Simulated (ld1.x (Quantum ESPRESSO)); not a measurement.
**Building the TM potential for Ac (Z = 89) (LDA (PZ), scalar-relativistic).**

ld1.x (Quantum ESPRESSO) 7.5 was run on this input:

```
&input
   title='Ac', zed=89., rel=1, dft='PZ', iswitch=3,
   config='[Rn] 5f0 6d1 7s1.5 7p0.5',
   nld=4, rlderiv=3.40, eminld=-8.0, emaxld=5.0, deld=0.04
 /
 &inputp
   pseudotype=2, tm=.true., lloc=-1, rcloc=1.45,
   nlcc=.false.,
   file_pseudopw='Ac.UPF', file_wfcaegen='ae.wfc', file_wfcncgen='nc.wfc', file_beta='beta', file_chi='chi'
 /
4
6S  1  0   2.00   0.00  2.65  2.65  0.0
6P  2  1   6.00   0.00  3.15  3.15  0.0
5D  3  2  10.00   0.00  1.70  1.70  0.0
5F  4  3   0.00   0.00  2.30  2.30  0.0
 &test
   configts(1)='5d10 5f0 6s2 6p6 6d1 7s1.5 7p0.5'
 /
```

Command:

```bash
ld1.x < Ac.in > Ac.out
```

Resulting log (shortened: banner, matrices, multipoles, cross overlaps and the repeated all-electron block are left out):

```
[... start of the log left out ...]
      Wfc   5D  rcut= 1.710  Using Troullier-Martins method

      Wfc   5F  rcut= 2.308  Using Troullier-Martins method

       Warning: n=2, l=0 expected 1 nodes, found 2
       Setting wfc to zero for this iteration
       (This warning will only be printed once per wavefunction)

       Warning: n=3, l=1 expected 1 nodes, found 2
       Setting wfc to zero for this iteration
       (This warning will only be printed once per wavefunction)

     ------------------- End of pseudopotential generation -------------------

     Computing logarithmic derivative in   3.37918

       Warning: n=3, l=2 expected 0 nodes, found 1
       Setting wfc to zero for this iteration
       (This warning will only be printed once per wavefunction)

       Warning: n=1, l=0 expected 0 nodes, found 1
       Setting wfc to zero for this iteration
       (This warning will only be printed once per wavefunction)

     [... 2 repeated lines left out ...]
       (This warning will only be printed once per wavefunction)

     [... 2 repeated lines left out ...]
       (This warning will only be printed once per wavefunction)

 %%%%%%%%%%%%%%%%%%%%%%%%%%%%%%%%%%%%%%%%%%%%%%%%%%%%%%%%%%%%%%%%%%%%%%%%%%%%%%
     Error in routine run_pseudo (1):
     Errors in PS-KS equation
 %%%%%%%%%%%%%%%%%%%%%%%%%%%%%%%%%%%%%%%%%%%%%%%%%%%%%%%%%%%%%%%%%%%%%%%%%%%%%%

     stopping ...
```

The run stopped because the pseudo-atom solver did not find the valence states with the expected number of nodes, which is the usual sign of a ghost state.

The run took about 1.7 s on one core of a shared server CPU.
